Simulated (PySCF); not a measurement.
**Electric field gradients of [Pt(C2H4)Cl3]-, [C$_{2}$H$_{4}$Cl$_{3}$Pt]-**

Bonds: Pt1-C2 2.100 Å, Pt1-C3 2.100 Å, Pt1-Cl8 2.341 Å, Pt1-Cl9 2.334 Å, Pt1-Cl10 2.341 Å, C2-C3 1.406 Å. C2 carries H4, H5; C3 carries H6, H7.

Total charge -1.

Level of theory for the field gradients with picture change: PBE0/pcSseg-1 (x2c-TZVPall-2c with s functions decontracted on Pt, pcSseg-1 with s functions decontracted on Cl), two-component X2C with spin–orbit coupling (screened-nuclear two-electron part), isolated molecule, finite nuclei, structure from PBE0-D3(BJ)/def2-SVP (PySCF 2.14 with density-fitted X2C routines).

Quadrupole moments (barn): 35Cl -0.08165.

(1) Give Vzz, the asymmetry η and eQq/h.

(2) Where would the pure NQR of 35Cl at Cl8/Cl10 lie?

(3) What do the heavy atoms' gradients become without picture change?

Results:

(1) 
| nucleus | atoms | Vzz (au) | η | eQq/h (MHz) |
| --- | --- | --- | --- | --- |
| 35Cl | Cl8/Cl10 | 2.521 | 0.10 | -48.4 |
| 35Cl | Cl9 | 2.180 | 0.39 | -41.8 |

(2) I = 3/2: ν = ½|eQq/h|(1 + η²/3)^½ = 24 MHz, an estimate for the free molecule; solids mostly lie some per cent lower.

(3) 
| atoms | with picture change | without |
| --- | --- | --- |
| Pt1 | -1.087 | 2.828 |

Vzz in au. Without picture change the untransformed operator acts on decoupled orbitals, whose amplitude near the nucleus is too large.

The PySCF run behind this (10 atoms in its input) took 4.6 min (wall time) on one thread of AMD EPYC 9B45, with a peak memory of 1.9 GiB. The host was shared with other jobs, which can slow a run.
